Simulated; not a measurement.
Harmonic frequencies (cm⁻¹) at PBE0-D4/def2-TZVP from the program: 181, 187, 272, 392, 551, 573, 663, 683, 748, 790, 939, 974, 1027, 1067, 1300, 1401, 1432, 1467, 1484, 1697, 2221, 3052, 3116, 3146, 3167, 3262, 3483.

(1) Which molecule is it?
A. `C#CC(=C)C`
B. `CCCCl`
C. `C=C(C)[AsH2]`
D. `NC(C=O)CF`

Results:

(1) A.

Wall times of runs on species here: PBE0-D4/def2-TZVP vibrational analysis (4 runs), 3 to 4.1 min each. They ran on 2 to 4 threads of Arm Neoverse V1 or Intel Xeon Platinum 8259CL (where recorded). Some shared hosts; development build.
